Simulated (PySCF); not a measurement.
CaF$_{2}$, singlet, geometry from GFN2-xTB (such geometries of metal compounds can be far from the true shape).

Here is a job for PySCF.
```python
from pyscf import gto, scf

mol = gto.M(
    atom='''
Ca    0.484637   -0.079697   -0.181770
F    -0.725348    1.235638   -0.799189
F    -0.351624   -1.058533    1.203122
''',
    basis='pcseg-2',
    charge=0,
    spin=0,
    verbose=4,
)

mf = scf.RHF(mol)
mf = mf.density_fit(auxbasis='def2-universal-jkfit')
mf.kernel()
```

Problem. What does this run give for the number of basis functions, nuclear repulsion energy, HOMO-LUMO gap, Mulliken (on the basis functions themselves) charges in atom order, total energy?

Solution. 
```
Quantity                                                                                   Value
------------------------------------------------------------------  ----------------------------
number of basis functions                                                                     93
nuclear repulsion energy                                                             114.7209 Eh
HOMO-LUMO gap                                                                           13.66 eV
Mulliken (on the basis functions themselves) charges in atom order  Ca1 1.57, F2 -0.78, F3 -0.78
total energy                                                                      -875.838108 Ha
```
